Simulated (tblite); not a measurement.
A geometry optimisation, step by step.

C3H8BCl3Ge.
SMILES with atom numbers: `[CH3:1][CH:2]([CH3:3])[Ge@H:4]([Cl:5])[B:6]([Cl:7])[Cl:8]` (hydrogens: H9, H10, H11 on C1; H12 on C2; H13, H14, H15 on C3; H16 on Ge4)

Computed with GFN2-xTB (tblite), gas phase: L-BFGS steps from a force-field or distance-geometry start until the largest atomic force falls under 0.01 eV/Å. 6 of its 160 geometries are shown.

Step 0: E = -745.5675 eV, largest atomic force 2.178 eV/Å
```
atom  x, y, z in Å  |  force x, y, z in eV/Å
C1     -1.017   -0.153    1.200   -0.568   0.174   0.326
C2     -0.571    0.451   -0.139   -0.555   0.102   0.559
C3     -1.587    0.190   -1.225   -1.134   0.403  -0.482
Ge4     1.161   -0.303   -0.658    0.909  -0.589  -0.147
Cl5     1.004   -2.465   -0.829    0.034   0.654  -0.051
B6      2.548    0.163    0.732    1.481   0.324   1.540
Cl7     2.879    1.935    1.132   -0.289  -2.118  -0.351
Cl8     3.427   -1.162    1.672   -0.942   1.705  -0.975
H9     -0.272    0.062    1.994   -0.412  -0.176  -0.430
H10    -1.998    0.299    1.512    0.857  -0.459  -0.227
H11    -1.155   -1.252    1.113    0.125   0.725   0.063
H12    -0.441    1.540   -0.004   -0.053  -0.357  -0.083
H13    -2.574    0.656   -0.944    0.822  -0.520  -0.331
H14    -1.742   -0.898   -1.385    0.108   0.703   0.098
H15    -1.256    0.656   -2.180   -0.252  -0.390   0.570
H16     1.585    0.292   -2.001   -0.131  -0.181  -0.079
```

Step 32: E = -746.0941 eV, largest atomic force 0.026 eV/Å
```
atom  x, y, z in Å  |  force x, y, z in eV/Å
C1     -1.055   -0.136    1.191   -0.003   0.000  -0.003
C2     -0.607    0.449   -0.143   -0.013   0.012   0.001
C3     -1.642    0.192   -1.229    0.001  -0.010   0.000
Ge4     1.224   -0.272   -0.630    0.006   0.007  -0.015
Cl5     1.091   -2.381   -0.850   -0.009   0.004  -0.006
B6      2.660    0.161    0.793    0.006  -0.010  -0.003
Cl7     3.019    1.784    1.175    0.008  -0.001  -0.005
Cl8     3.431   -1.081    1.665   -0.003  -0.001   0.001
H9     -0.326    0.076    1.974    0.000  -0.003  -0.004
H10    -2.013    0.282    1.493   -0.006   0.009  -0.001
H11    -1.167   -1.216    1.107    0.011  -0.006   0.011
H12    -0.481    1.529   -0.029   -0.015   0.016   0.009
H13    -2.602    0.625   -0.950   -0.001   0.010   0.005
H14    -1.780   -0.877   -1.374    0.015  -0.017  -0.013
H15    -1.327    0.631   -2.174    0.014  -0.010   0.000
H16     1.566    0.244   -2.030   -0.012   0.000   0.022
```

Step 64: E = -746.0985 eV, largest atomic force 0.020 eV/Å
```
atom  x, y, z in Å  |  force x, y, z in eV/Å
C1     -1.089   -0.116    1.206    0.008   0.006  -0.003
C2     -0.632    0.465   -0.126   -0.014   0.005  -0.002
C3     -1.630    0.146   -1.230   -0.005   0.004  -0.004
Ge4     1.219   -0.213   -0.605    0.000  -0.006   0.004
Cl5     1.069   -2.311   -0.913    0.009  -0.006  -0.004
B6      2.703    0.140    0.791   -0.009  -0.005  -0.004
Cl7     3.219    1.732    1.114    0.004   0.001  -0.002
Cl8     3.390   -1.147    1.667   -0.005   0.000   0.010
H9     -0.391    0.141    2.003    0.004  -0.005  -0.002
H10    -2.071    0.272    1.474    0.012  -0.015   0.004
H11    -1.156   -1.201    1.140    0.003   0.013   0.010
H12    -0.550    1.551   -0.028   -0.001   0.001  -0.002
H13    -2.612    0.548   -0.985   -0.001  -0.005  -0.003
H14    -1.721   -0.931   -1.357   -0.006   0.007  -0.004
H15    -1.307    0.577   -2.177    0.001  -0.001  -0.003
H16     1.553    0.355   -1.985   -0.002   0.006   0.004
```

Step 95: E = -746.1051 eV, largest atomic force 0.136 eV/Å
```
atom  x, y, z in Å  |  force x, y, z in eV/Å
C1     -1.019   -0.110    1.212   -0.027   0.004   0.008
C2     -0.648    0.472   -0.146   -0.017  -0.003   0.016
C3     -1.665    0.079   -1.210    0.010  -0.004  -0.001
Ge4     1.227   -0.114   -0.653    0.008  -0.012  -0.008
Cl5     1.120   -2.177   -1.166    0.008   0.008   0.005
B6      2.654    0.113    0.826    0.045   0.002   0.058
Cl7     3.578    1.547    0.933   -0.052  -0.117   0.007
Cl8     2.870   -1.115    1.993    0.000   0.112  -0.078
H9     -0.326    0.225    1.986   -0.006  -0.011  -0.032
H10    -2.023    0.200    1.500    0.015  -0.023  -0.002
H11    -0.994   -1.199    1.175   -0.013   0.037   0.011
H12    -0.625    1.563   -0.071    0.000  -0.010   0.000
H13    -2.652    0.467   -0.960    0.027  -0.003   0.006
H14    -1.732   -1.004   -1.289    0.017   0.010   0.005
H15    -1.374    0.474   -2.182   -0.007   0.009   0.003
H16     1.603    0.586   -1.960   -0.007   0.001   0.002
```

Step 127: E = -746.1080 eV, largest atomic force 0.016 eV/Å
```
atom  x, y, z in Å  |  force x, y, z in eV/Å
C1     -1.034   -0.113    1.218    0.000  -0.002  -0.008
C2     -0.661    0.473   -0.138    0.004  -0.003  -0.006
C3     -1.662    0.064   -1.210    0.004   0.005  -0.001
Ge4     1.225   -0.083   -0.647   -0.003   0.004   0.006
Cl5     1.144   -2.137   -1.202   -0.004  -0.003   0.005
B6      2.662    0.113    0.827   -0.009  -0.002  -0.013
Cl7     3.740    1.430    0.822    0.012   0.006   0.003
Cl8     2.751   -1.035    2.080    0.007  -0.001   0.014
H9     -0.337    0.214    1.990    0.002   0.000  -0.004
H10    -2.036    0.199    1.510   -0.002   0.002  -0.008
H11    -1.016   -1.201    1.177    0.004  -0.008  -0.002
H12    -0.655    1.565   -0.061    0.000  -0.008  -0.002
H13    -2.665    0.394   -0.943    0.003  -0.001   0.001
H14    -1.673   -1.018   -1.323   -0.009   0.002   0.009
H15    -1.397    0.504   -2.170    0.004   0.006   0.002
H16     1.605    0.640   -1.940   -0.014   0.003   0.004
```

Step 159: E = -746.1106 eV, largest atomic force 0.009 eV/Å
```
atom  x, y, z in Å  |  force x, y, z in eV/Å
C1     -1.073   -0.201    1.204    0.001   0.001   0.001
C2     -0.659    0.455   -0.107    0.001   0.000  -0.003
C3     -1.647    0.137   -1.220   -0.001   0.000   0.000
Ge4     1.221   -0.112   -0.620   -0.004   0.005   0.004
Cl5     1.147   -2.195   -1.055   -0.006   0.003  -0.002
B6      2.696    0.177    0.802    0.006  -0.001   0.005
Cl7     3.864    1.401    0.610   -0.004  -0.004  -0.003
Cl8     2.732   -0.798    2.197    0.003   0.005  -0.001
H9     -0.381    0.058    2.005    0.005  -0.002   0.004
H10    -2.071    0.124    1.496   -0.003  -0.002  -0.002
H11    -1.086   -1.284    1.096    0.002  -0.003  -0.002
H12    -0.629    1.539    0.037   -0.003   0.002  -0.007
H13    -2.646    0.482   -0.957    0.003   0.002   0.002
H14    -1.689   -0.937   -1.391    0.000   0.002  -0.003
H15    -1.347    0.621   -2.148   -0.003  -0.005   0.000
H16     1.559    0.542   -1.961    0.004  -0.002   0.008
```

Task: Summarise the path.

Result: The energy falls by 52.41 kJ/mol from step 0 to step 159; nine tenths of that is first reached at step 4. It rises by more than 0.2 meV at step 92. The largest force goes from 2.178 to 0.009 eV/Å. Among the bonds B6–Cl8 changes most, from 1.848 to 1.703 Å; the atoms move by 0.422 Å rms after alignment.

The cost below is that of the whole relaxation. On one thread of an Arm Neoverse N1, on a shared host, this took 2.7 s wall.
